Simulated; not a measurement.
The numbers below are computed, except where a source is named.
Problem. Coulomb parameter of the 5d shell of the osmium ion Os+ in the model configuration [Xe] 4f14 5d5 6s1 6p1, as a second difference U = [E(n + 0.5) + E(n - 0.5) - 2 E(n)] / (0.5)^2 with all orbitals relaxed. "Bare": the charge of the atom changes with n. "Screened": the 6p shell takes up the change at fixed total charge, which measures U(5d,5d) + U(6p,6p) - 2 U(5d,6p). Code: a radial shooting solver on a logarithmic mesh with Libxc functionals. Model: scalar-relativistic Kohn-Sham, PBE, spin-unpolarised, spherical densities, finite nucleus; Fermi nuclear charge, rms radius 5.4126 fm. Estimate both.

Solution. U(bare) = 10.607 eV, U(screened by 6p) = 2.149 eV, against the Slater integral F0(5d,5d) = 14.696 eV with frozen orbitals.

Timing: 5 timed runs behind this needed 0.15 to 0.16 s of wall time each (median 0.16 s), on one thread (processor not recorded).
